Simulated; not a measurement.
Values are calculated unless marked as measured or tabulated.
Db12+, configuration [Rn] 5f7.

Level of theory: scalar-relativistic Kohn-Sham, PBE, spin-unpolarised, spherical densities, finite nucleus; Fermi nuclear charge, rms radius 5.96 fm (estimated from 0.836 A^(1/3) + 0.57 fm) (a radial shooting solver on a logarithmic mesh with Libxc functionals).

Energy parts (Ry):
part                        energy
total                  -78807.6009
kinetic                 99220.1644
electron-nucleus      -203878.2038
Hartree                 27036.8179
exchange-correlation    -1186.3794

Orbitals (lengths in bohr, moments of r in powers of bohr; r(max) is where P^2 peaks; r(90%) holds 90 % of the orbital's charge):
| orbital | occ. | eigenvalue (Ry) | r(max) | r(90%) | <r^4> |
|---|---|---|---|---|---|
| 1s | 2 | -11896.84 | 0.006214 | 0.0208 | 9.317e-08 |
| 2s | 2 | -2362.129 | 0.03880 | 0.0730 | 0.00001185 |
| 2p | 6 | -1855.254 | 0.03476 | 0.0743 | 0.00001276 |
| 3s | 2 | -634.0537 | 0.1112 | 0.177 | 0.0004178 |
| 3p | 6 | -497.3135 | 0.1176 | 0.192 | 0.0005654 |
| 3d | 10 | -402.4621 | 0.09690 | 0.181 | 0.0004476 |
| 4s | 2 | -186.5723 | 0.2462 | 0.367 | 0.007924 |
| 4p | 6 | -142.1362 | 0.2702 | 0.408 | 0.01200 |
| 4d | 10 | -105.9692 | 0.2726 | 0.430 | 0.01460 |
| 4f | 14 | -70.66462 | 0.2312 | 0.427 | 0.01395 |
| 5s | 2 | -57.64293 | 0.4950 | 0.720 | 0.1189 |
| 5p | 6 | -42.96055 | 0.5574 | 0.822 | 0.2013 |
| 5d | 10 | -29.95216 | 0.6133 | 0.940 | 0.3386 |
| 6s | 2 | -20.93504 | 0.9715 | 1.40 | 1.731 |
| 5f | 7 | -17.63928 | 0.6863 | 1.15 | 0.7469 |
| 6p | 6 | -16.41779 | 1.128 | 1.64 | 3.195 |

The highest occupied level is 6p at -223.38 eV. The electron density at the nucleus is 2.137e+07 e/bohr^3 (large components only). Summed over all electrons, <r^2> = 27.25 bohr^2, which gives a Langevin (diamagnetic) susceptibility term of -21.6 x 10^-6 cm^3/mol.

The calculation behind this took 0.12 s (wall time) on one thread (processor not recorded).
